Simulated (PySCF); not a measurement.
H4F2Ga2, singlet, geometry from GFN2-xTB (such geometries of metal compounds can be far from the true shape); MN15/6-31G in PySCF.

PySCF was given this input:
```python
from pyscf import gto, scf, dft

mol = gto.Mole()
mol.atom = '''
    Ga    1.564462    0.013201    0.000685
    Ga   -1.564462   -0.013201   -0.000685
    F    -0.010477    1.241196    0.009028
    H     2.158458    0.007958    1.410900
    H     2.159519    0.028478   -1.409009
    F     0.010477   -1.241196   -0.009028
    H    -2.159519   -0.028478    1.409009
    H    -2.158458   -0.007958   -1.410900
'''
mol.basis = '6-31g'
mol.charge = 0
mol.spin = 0
mol.verbose = 3
mol.build()

mf = dft.RKS(mol)
mf.xc = 'mn15'
mf.grids.atom_grid = (99, 590)
mf.kernel()
mf.analyze()
```

Output, abridged:

```
converged SCF energy = -4051.61692225584
**** MO energy ****
MO #1   energy= -369.980743624848  occ= 2
MO #2   energy= -369.980742419549  occ= 2
MO #3   energy= -44.845858244133   occ= 2
MO #4   energy= -44.8458501466789  occ= 2
MO #5   energy= -40.3146737209803  occ= 2
MO #6   energy= -40.314670979216   occ= 2
MO #7   energy= -40.3145002297831  occ= 2
MO #8   energy= -40.3144998690503  occ= 2
MO #9   energy= -40.3140331613898  occ= 2
MO #10  energy= -40.3140328684692  occ= 2
MO #11  energy= -24.2764051850833  occ= 2
MO #12  energy= -24.2763271571599  occ= 2
MO #13  energy= -5.22137518075616  occ= 2
MO #14  energy= -5.22133093703987  occ= 2
MO #15  energy= -3.71956309787467  occ= 2
MO #16  energy= -3.7195528312865   occ= 2
MO #17  energy= -3.71625732071195  occ= 2
MO #18  energy= -3.71624751778192  occ= 2
MO #19  energy= -3.71011715664519  occ= 2
MO #20  energy= -3.71010206521244  occ= 2
MO #21  energy= -1.19053723013992  occ= 2
MO #22  energy= -1.16945391274036  occ= 2
MO #23  energy= -0.869750600068861 occ= 2
MO #24  energy= -0.866196179280392 occ= 2
MO #25  energy= -0.865559250515264 occ= 2
MO #26  energy= -0.860979863360096 occ= 2
MO #27  energy= -0.860577974220511 occ= 2
MO #28  energy= -0.860548453398355 occ= 2
MO #29  energy= -0.86054480084364  occ= 2
MO #30  energy= -0.859372520913315 occ= 2
MO #31  energy= -0.858213761728816 occ= 2
MO #32  energy= -0.857371247042734 occ= 2
MO #33  energy= -0.566744821703459 occ= 2
MO #34  energy= -0.533296024865825 occ= 2
MO #35  energy= -0.487495676589893 occ= 2
MO #36  energy= -0.479064111327401 occ= 2
MO #37  energy= -0.445616008977562 occ= 2
MO #38  energy= -0.44383054655301  occ= 2
MO #39  energy= -0.43215760017785  occ= 2
MO #40  energy= -0.408610214635654 occ= 2
MO #41  energy= -0.363623260565466 occ= 2
MO #42  energy= -0.348226722686066 occ= 2
MO #43  energy= -0.00785633646056549 occ= 0
MO #44  energy= 0.0306081873937335 occ= 0
MO #45  energy= 0.032987609931658  occ= 0
MO #46  energy= 0.0693768606524001 occ= 0
MO #47  energy= 0.0805428601071188 occ= 0
MO #48  energy= 0.0988451820187448 occ= 0
MO #49  energy= 0.125728595620537  occ= 0
MO #50  energy= 0.135395308790075  occ= 0
 ** Mulliken atomic charges  **
charge of    0Ga =      0.54272
charge of    1Ga =      0.54272
charge of    2F =     -0.41104
charge of    3H =     -0.06584
charge of    4H =     -0.06584
charge of    5F =     -0.41104
charge of    6H =     -0.06584
charge of    7H =     -0.06584
Dipole moment(X, Y, Z, Debye):  0.00000, -0.00000, -0.00000
```
